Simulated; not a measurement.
Reactions of C3H4F2, SMILES `FC1CC1F`.

Gas-phase electronic energies from the program, PBE0-D4/def2-TZVP geometries. CBS: MP2 limit from def2 TZ/QZ plus the TZ coupled-cluster correction, frozen cores. Small cases extrapolate CCSD(T) itself. Functionals use def2-TZVPP. B3LYP here is the variant with VWN-RPA as its local correlation; programs differ in this. No spin–orbit coupling; open shells (•) take unrestricted orbitals. Spin–orbit coupling would lower the free atoms: a little for C, F. One conformer a species, not always the lowest.

```csv
reaction,CCSD(T)/CBS(def2) (kJ/mol)
`F[C@H]1C[C@@H]1F` → `C=C(F)CF`,-51
`F[C@H]1C[C@@H]1F` → 3 C• + 2 F• + 4 H•,?
`F[C@H]1C[C@@H]1F` + H₂ → `FC1CC1` + H–F,-115
`F[C@H]1C[C@@H]1F` → `C=CC(F)F`,-76
`F[C@H]1C[C@@H]1F` → `FC1(F)CC1`,-32
`F[C@H]1C[C@@H]1F` + `[AlH3]` → `F[C@H]1C[C@@H]1[AlH2]` + H–F,?
```

Problem. Fill in the missing values. (An estimate is asked.)

Solution. Computed: `F[C@H]1C[C@@H]1F` → 3 C• + 2 F• + 4 H•: +3611.2 kJ/mol; `F[C@H]1C[C@@H]1F` + `[AlH3]` → `F[C@H]1C[C@@H]1[AlH2]` + H–F: -105.8 kJ/mol.

Largest T1 diagnostic: 0.012, for `C=CC(F)F`.

Extrapolated directly: `F[C@H]1C[C@@H]1F` → 3 C• + 2 F• + 4 H•.

Wall-clock times of runs on species here: PBE0-D4/def2-TZVP vibrational analysis (9 runs), 0.15 s to 2.3 min each. They ran on 2 to 4 threads of AMD EPYC 7R13 (where recorded), plus one NVIDIA H100 GPU for one of the runs. Some shared hosts and GPUs; development build.
